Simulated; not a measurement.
Input (MP2/def2-TZVP):

Input:
```yaml
crystal:
  periodic: [false, false, false]
  atoms:
    - {symbol: Ir, position_ang: [-0.00000000, -0.00000000, -0.11859591]}
    - {symbol: C, position_ang: [0.00000000, 0.00000000, 1.52198079]}
basis:
  gaussian:
    orbitals: def2-TZVP
magnetization: {spin_polarized: true, initial_magnetization: 1}
correlation: {method: mp2, electrons: outside_noble_gas}
relax: {f_tol: 0.003, max_steps: 100}
```

Output:

```
Functional definition: HF
these checks for a lower state are left out or cut short: cluster_reference
integrals: 0.02 GiB planned
627 factors; integrals over basis functions are off by at most 3.2e-4 eV
mean field: 0.13 GiB planned
mean field evaluation 1: about -3839.0502 eV, gradient 2.5e1 eV
mean field evaluation 2: about -3839.0527 eV, gradient 2.5e1 eV
mean field evaluation 4: about -3841.8361 eV, gradient 4.6e0 eV
mean field evaluation 8: about -3842.0374 eV, gradient 3.4e-1 eV
mean field evaluation 16: about -3842.1288 eV, gradient 1.7e0 eV
mean field evaluation 32: about -3840.9446 eV, gradient 1.6e-2 eV
mean field evaluation 64: about -3840.6852 eV, gradient 4.3e-1 eV
mean field evaluation 96: about -3841.6599 eV, gradient 6.8e0 eV
mean field evaluation 128: about -3840.9369 eV, gradient 5.4e-1 eV
mean field evaluation 160: about -3842.2198 eV, gradient 8.0e-1 eV
mean field evaluation 192: about -3842.2637 eV, gradient 2.6e-1 eV
mean field evaluation 224: about -3842.0459 eV, gradient 5.8e-2 eV
mean field -3842.26796579 eV, -141.2007433600 hartree, gradient 2.6e-6 eV, S^2 1.370918; 22 other end points of the search recorded, 0 dependent functions left out
5 core orbitals not correlated
reference -3842.26796579 eV, -141.2007433600 hartree; 7, 6 occupied and 59, 60 virtual orbitals, 627 factors
densities: 0.13 GiB planned
second order -11.29789515 eV of doubles, -0.00000000 eV of singles
the calculation of the forces begins
relax step   1: F+E_penalty+E_count = -3853.56586093 eV  Δ(F+E_penalty+E_count) = +0.000e0 eV  max|allowed force component| = 8.383e0 eV/Å  Δτ_max = 0.0000 Å  (1344 SCF iters, accepted)
these checks for a lower state are left out or cut short: starts, cluster_reference, orbital_swaps, neighbouring_geometries, increment
integrals: 0.02 GiB planned
627 factors; integrals over basis functions are off by at most 6.6e-4 eV
mean field: 0.13 GiB planned
mean field evaluation 256: about -3841.5036 eV, gradient 1.2e0 eV
mean field -3841.58485831 eV, -141.1756396232 hartree, gradient 4.6e-6 eV, S^2 0.967493; 1 other end points of the search recorded, 0 dependent functions left out
5 core orbitals not correlated
reference -3841.58485831 eV, -141.1756396232 hartree; 7, 6 occupied and 59, 60 virtual orbitals, 627 factors
densities: 0.13 GiB planned
second order -12.12545198 eV of doubles, -0.00000000 eV of singles
the calculation of the forces begins
relax step   2: F+E_penalty+E_count = -3853.71031030 eV  Δ(F+E_penalty+E_count) = -1.444e-1 eV  max|allowed force component| = 9.071e0 eV/Å  Δτ_max = 0.0555 Å  (236 SCF iters, accepted)
these checks for a lower state are left out or cut short: starts, cluster_reference, orbital_swaps, neighbouring_geometries, increment
integrals: 0.02 GiB planned
627 factors; integrals over basis functions are off by at most 3.8e-4 eV
mean field: 0.13 GiB planned
mean field -3842.16404223 eV, -141.1969242397 hartree, gradient 1.7e-6 eV, S^2 1.213229; 0 other end points of the search recorded, 0 dependent functions left out
5 core orbitals not correlated
reference -3842.16404223 eV, -141.1969242397 hartree; 7, 6 occupied and 59, 60 virtual orbitals, 627 factors
densities: 0.13 GiB planned
second order -11.59702423 eV of doubles, -0.00000000 eV of singles
the calculation of the forces begins
relax step   3: F+E_penalty+E_count = -3853.76106646 eV  Δ(F+E_penalty+E_count) = -5.076e-2 eV  max|allowed force component| = 6.230e0 eV/Å  Δτ_max = 0.0423 Å  (101 SCF iters, accepted)
these checks for a lower state are left out or cut short: starts, cluster_reference, orbital_swaps, neighbouring_geometries, increment
integrals: 0.02 GiB planned
627 factors; integrals over basis functions are off by at most 5.0e-4 eV
mean field: 0.13 GiB planned
mean field evaluation 288: about -3841.9472 eV, gradient 7.9e-2 eV
mean field -3841.94759056 eV, -141.1889697873 hartree, gradient 2.5e-6 eV, S^2 1.014146; 0 other end points of the search recorded, 0 dependent functions left out
5 core orbitals not correlated
reference -3841.94759056 eV, -141.1889697873 hartree; 7, 6 occupied and 59, 60 virtual orbitals, 627 factors
[...]
second order -12.03914076 eV of doubles, -0.00000000 eV of singles
the calculation of the forces begins
relax step   5: F+E_penalty+E_count = -3853.92528051 eV  Δ(F+E_penalty+E_count) = -5.804e-3 eV  max|allowed force component| = 1.030e-1 eV/Å  Δτ_max = 0.0045 Å  (68 SCF iters, accepted)
these checks for a lower state are left out or cut short: starts, cluster_reference, orbital_swaps, neighbouring_geometries, increment
integrals: 0.02 GiB planned
627 factors; integrals over basis functions are off by at most 5.3e-4 eV
mean field: 0.13 GiB planned
mean field -3841.89309418 eV, -141.1869670824 hartree, gradient 2.3e-6 eV, S^2 0.981239; 0 other end points of the search recorded, 0 dependent functions left out
5 core orbitals not correlated
reference -3841.89309418 eV, -141.1869670824 hartree; 7, 6 occupied and 59, 60 virtual orbitals, 627 factors
densities: 0.13 GiB planned
second order -12.03220746 eV of doubles, -0.00000000 eV of singles
the calculation of the forces begins
relax step   6: F+E_penalty+E_count = -3853.92530164 eV  Δ(F+E_penalty+E_count) = -2.113e-5 eV  max|allowed force component| = 6.507e-2 eV/Å  Δτ_max = 0.0005 Å  (69 SCF iters, accepted)
these checks for a lower state are left out or cut short: starts, cluster_reference, orbital_swaps, neighbouring_geometries, increment
integrals: 0.02 GiB planned
627 factors; integrals over basis functions are off by at most 5.3e-4 eV
mean field: 0.13 GiB planned
mean field evaluation 320: about -3841.8904 eV, gradient 3.1e-2 eV
mean field -3841.89040563 eV, -141.1868682799 hartree, gradient 1.6e-6 eV, S^2 0.979750; 0 other end points of the search recorded, 0 dependent functions left out
5 core orbitals not correlated
reference -3841.89040563 eV, -141.1868682799 hartree; 7, 6 occupied and 59, 60 virtual orbitals, 627 factors
densities: 0.13 GiB planned
second order -12.03490874 eV of doubles, -0.00000000 eV of singles
the calculation of the forces begins
relax step   7: F+E_penalty+E_count = -3853.92531437 eV  Δ(F+E_penalty+E_count) = -1.273e-5 eV  max|allowed force component| = 1.000e-4 eV/Å  Δτ_max = 0.0002 Å  (67 SCF iters, accepted)
these checks for a lower state are left out or cut short: cluster_reference
integrals: 0.02 GiB planned
627 factors; integrals over basis functions are off by at most 5.3e-4 eV
mean field: 0.13 GiB planned
mean field evaluation 352: about -3842.0686 eV, gradient 5.6e-4 eV
mean field evaluation 384: about -3840.4782 eV, gradient 9.6e-2 eV
mean field evaluation 416: about -3841.5549 eV, gradient 7.1e0 eV
mean field evaluation 448: about -3841.8561 eV, gradient 7.7e-1 eV
mean field evaluation 480: about -3841.8898 eV, gradient 3.0e-2 eV
mean field evaluation 512: about -3840.4918 eV, gradient 2.5e-2 eV
mean field evaluation 544: about -3842.0684 eV, gradient 3.3e-2 eV
mean field -3842.06858673 eV, -141.1934163147 hartree, gradient 8.7e-6 eV, S^2 0.859890; 20 other end points of the search recorded, 0 dependent functions left out
5 core orbitals not correlated
reference -3842.06858673 eV, -141.1934163147 hartree; 7, 6 occupied and 59, 60 virtual orbitals, 627 factors
densities: 0.13 GiB planned
second order -12.74903441 eV of doubles, -0.00000000 eV of singles
the calculation of the forces begins
relax step   8: F+E_penalty+E_count = -3854.81762114 eV  Δ(F+E_penalty+E_count) = -8.923e-1 eV  max|allowed force component| = 2.749e0 eV/Å  Δτ_max = 0.0000 Å  (1049 SCF iters, accepted)
these checks for a lower state are left out or cut short: starts, cluster_reference, orbital_swaps, neighbouring_geometries, increment
integrals: 0.02 GiB planned
627 factors; integrals over basis functions are off by at most 6.3e-4 eV
mean field: 0.13 GiB planned
mean field -3841.95588552 eV, -141.1892746215 hartree, gradient 4.0e-6 eV, S^2 0.796759; 0 other end points of the search recorded, 0 dependent functions left out
5 core orbitals not correlated
reference -3841.95588552 eV, -141.1892746215 hartree; 7, 6 occupied and 59, 60 virtual orbitals, 627 factors
densities: 0.13 GiB planned
second order -12.81699127 eV of doubles, -0.00000000 eV of singles
the calculation of the forces begins
relax step   9: F+E_penalty+E_count = -3854.77287679 eV  Δ(F+E_penalty+E_count) = +4.474e-2 eV  max|allowed force component| = 5.685e0 eV/Å  Δτ_max = 0.0143 Å  (63 SCF iters, rejected (line search))
these checks for a lower state are left out or cut short: starts, cluster_reference, orbital_swaps, neighbouring_geometries, increment
integrals: 0.02 GiB planned
627 factors; integrals over basis functions are off by at most 5.6e-4 eV
mean field: 0.13 GiB planned
mean field evaluation 576: about -3842.0364 eV, gradient 4.8e-3 eV
mean field -3842.03641427 eV, -141.1922339985 hartree, gradient 2.2e-6 eV, S^2 0.831823; 0 other end points of the search recorded, 0 dependent functions left out
5 core orbitals not correlated
reference -3842.03641427 eV, -141.1922339985 hartree; 7, 6 occupied and 59, 60 virtual orbitals, 627 factors
densities: 0.13 GiB planned
second order -12.79391940 eV of doubles, -0.00000000 eV of singles
the calculation of the forces begins
relax step  10: F+E_penalty+E_count = -3854.83033367 eV  Δ(F+E_penalty+E_count) = -1.271e-2 eV  max|allowed force component| = 1.933e-1 eV/Å  Δτ_max = 0.0049 Å  (65 SCF iters, accepted)
these checks for a lower state are left out or cut short: starts, cluster_reference, orbital_swaps, neighbouring_geometries, increment
integrals: 0.02 GiB planned
627 factors; integrals over basis functions are off by at most 5.6e-4 eV
mean field: 0.13 GiB planned
mean field -3842.03867635 eV, -141.1923171284 hartree, gradient 2.7e-6 eV, S^2 0.833425; 0 other end points of the search recorded, 0 dependent functions left out
5 core orbitals not correlated
reference -3842.03867635 eV, -141.1923171284 hartree; 7, 6 occupied and 59, 60 virtual orbitals, 627 factors
densities: 0.13 GiB planned
second order -12.79171877 eV of doubles, -0.00000000 eV of singles
the calculation of the forces begins
relax step  11: F+E_penalty+E_count = -3854.83039512 eV  Δ(F+E_penalty+E_count) = -6.145e-5 eV  max|allowed force component| = 3.526e-3 eV/Å  Δτ_max = 0.0003 Å  (60 SCF iters, accepted)
these checks for a lower state are left out or cut short: starts, cluster_reference, orbital_swaps, neighbouring_geometries, increment
integrals: 0.02 GiB planned
627 factors; integrals over basis functions are off by at most 5.6e-4 eV
mean field: 0.13 GiB planned
mean field -3842.03863601 eV, -141.1923156462 hartree, gradient 1.5e-6 eV, S^2 0.833397; 0 other end points of the search recorded, 0 dependent functions left out
5 core orbitals not correlated
reference -3842.03863601 eV, -141.1923156462 hartree; 7, 6 occupied and 59, 60 virtual orbitals, 627 factors
densities: 0.13 GiB planned
second order -12.79175760 eV of doubles, -0.00000000 eV of singles
the calculation of the forces begins
relax step  12: F+E_penalty+E_count = -3854.83039361 eV  Δ(F+E_penalty+E_count) = +1.507e-6 eV  max|allowed force component| = 1.524e-5 eV/Å  Δτ_max = 0.0000 Å  (38 SCF iters, accepted)
these checks for a lower state are left out or cut short: cluster_reference
integrals: 0.02 GiB planned
627 factors; integrals over basis functions are off by at most 5.6e-4 eV
mean field: 0.13 GiB planned
mean field evaluation 608: about -3841.9319 eV, gradient 2.1e0 eV
mean field evaluation 640: about -3840.2870 eV, gradient 6.1e-1 eV
mean field evaluation 672: about -3840.2677 eV, gradient 9.7e-6 eV
mean field evaluation 704: about -3842.0365 eV, gradient 4.4e-1 eV
mean field evaluation 736: about -3842.0354 eV, gradient 3.7e-1 eV
mean field evaluation 768: about -3841.8226 eV, gradient 3.0e-5 eV
mean field evaluation 800: about -3841.8228 eV, gradient 1.1e-2 eV
mean field evaluation 832: about -3840.3929 eV, gradient 2.9e-1 eV
mean field evaluation 864: about -3842.0386 eV, gradient 1.7e-3 eV
mean field -3842.03863601 eV, -141.1923156462 hartree, gradient 1.5e-6 eV, S^2 0.833397; 22 other end points of the search recorded, 0 dependent functions left out
5 core orbitals not correlated
reference -3842.03863601 eV, -141.1923156462 hartree; 7, 6 occupied and 59, 60 virtual orbitals, 627 factors
densities: 0.13 GiB planned
second order -12.79175760 eV of doubles, -0.00000000 eV of singles
the calculation of the forces begins
Total energy: -3854.83039361 eV, -141.6624040672 hartree
Atom 0 at    -0.000000    -0.000000    -0.076814 Å, force    -0.000000     0.000000     0.000015 eV/Å
Atom 1 at     0.000000     0.000000     1.480198 Å, force     0.000000    -0.000000    -0.000015 eV/Å
Dipole moment:     0.000000    -0.000000    -0.577704 e Å
Checks for a lower state left out: cluster_reference
```

The spin state was set by rule; other spins were not relaxed.
